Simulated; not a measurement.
Reactions of C$_{3}$H$_{7}$B$_{2}$F (`C=CBB(C)F`).

Gas-phase electronic energies from the program, PBE0-D4/def2-TZVP geometries. CBS: MP2 limit from def2 TZ/QZ plus the TZ coupled-cluster correction, frozen cores. This one scheme is used for every species, atoms too. DFT in def2-TZVPP. Open shells (•) are unrestricted, without spin–orbit coupling. Spin–orbit coupling would lower the free atoms: a little for B, C, F. def2 core potentials past Kr. Bonds to Sn are less sure, by a few kJ/mol each and by 10 to 20 or more in all where they break to atoms, as the def2 sets lack core-valence functions. One conformer a species, not always the lowest.

```json
{"reaction": "`C=CBB(C)F` + `C=CCCl` → `C=CBC=C` + `CB(F)CCl`", "r2SCAN-D4 (kcal/mol)": "-20.8", "B2PLYP (kcal/mol)": "-20.5", "ωB97M-V (kcal/mol)": "-21.0", "CCSD(T)/CBS(def2) (kcal/mol)": "-20.1"}
{"reaction": "`C=CBB(C)F` + BH₃ → `BB(C)F` + `BC=C`", "r2SCAN-D4 (kcal/mol)": "-1.8", "B2PLYP (kcal/mol)": "-1.5", "ωB97M-V (kcal/mol)": "-1.5", "CCSD(T)/CBS(def2) (kcal/mol)": "-1.1"}
{"reaction": "`C=CBB(C)F` + `C=N` → `CB(F)BC=N` + ethylene", "r2SCAN-D4 (kcal/mol)": "3.8", "B2PLYP (kcal/mol)": "5.4", "ωB97M-V (kcal/mol)": "5.3", "CCSD(T)/CBS(def2) (kcal/mol)": "5.2"}
{"reaction": "`C=CBB(C)F` + H₂ → `BB(C)F` + ethylene", "r2SCAN-D4 (kcal/mol)": "2.7", "B2PLYP (kcal/mol)": "0.8", "ωB97M-V (kcal/mol)": "1.3", "CCSD(T)/CBS(def2) (kcal/mol)": "1.6"}
{"reaction": "`C=CBB(C)F` + H₂ → `CBF` + `BC=C`", "r2SCAN-D4 (kcal/mol)": "-9.5", "B2PLYP (kcal/mol)": "-12.3", "ωB97M-V (kcal/mol)": "-11.3", "CCSD(T)/CBS(def2) (kcal/mol)": "-10.8"}
{"reaction": "`C=CBB(C)F` + `C=N` → `C=NB(C)F` + `BC=C`", "r2SCAN-D4 (kcal/mol)": "-27.1", "B2PLYP (kcal/mol)": "-27.1", "ωB97M-V (kcal/mol)": "-26.5", "CCSD(T)/CBS(def2) (kcal/mol)": "-25.2"}
{"reaction": "`C=CBB(C)F` + `[CH3][SnH3]` → `C=C[CH2][SnH3]` + `BB(C)F`", "r2SCAN-D4 (kcal/mol)": "13.9", "B2PLYP (kcal/mol)": "14.3", "ωB97M-V (kcal/mol)": "14.0", "CCSD(T)/CBS(def2) (kcal/mol)": "13.5"}
{"reaction": "`C=CBB(C)F` + `C=[CH][SnH3]` → `BB(C)F` + `C=[CH][SnH2][CH]=C`", "r2SCAN-D4 (kcal/mol)": "11.7", "B2PLYP (kcal/mol)": "11.0", "ωB97M-V (kcal/mol)": "10.8", "CCSD(T)/CBS(def2) (kcal/mol)": "8.8"}
{"reaction": "`C=CBB(C)F` + HCl → `C=CBCl` + `CBF`", "r2SCAN-D4 (kcal/mol)": "-31.5", "B2PLYP (kcal/mol)": "-31.9", "ωB97M-V (kcal/mol)": "-31.4", "CCSD(T)/CBS(def2) (kcal/mol)": "-30.7"}
{"reaction": "`C=CBB(C)F` → 2 B• + 3 C• + F• + 7 H•", "r2SCAN-D4 (kcal/mol)": "1281.7", "B2PLYP (kcal/mol)": "1265.4", "ωB97M-V (kcal/mol)": "1277.3", "CCSD(T)/CBS(def2) (kcal/mol)": "1267.0"}
```

Largest T1 diagnostic: 0.015, for `CB(F)BC=N`.

Wall-clock times of runs on species here (2 to 13 atoms): PBE0-D4/def2-TZVPP single point (19 runs), 0.05 to 4.6 s each; r2SCAN-D4/def2-TZVPP single point (19 runs), 0.2 to 7 s each; B97M-V/def2-TZVPP single point (14 runs), 0.15 to 8.5 s each; PBE0-D4/def2-TZVP relaxation (19 runs), 0.15 s to 2.2 min each; CCSD(T)/def2-TZVPP single point (19 runs), 0.1 s to 8.6 min each; PBE0-D4/def2-TZVP vibrational analysis (14 runs), 0.15 s to 13 min each. They ran on 2 to 4 threads of various AMD EPYC and Arm Neoverse processors (where recorded). Some hosts were shared with other jobs. The program was a development build.
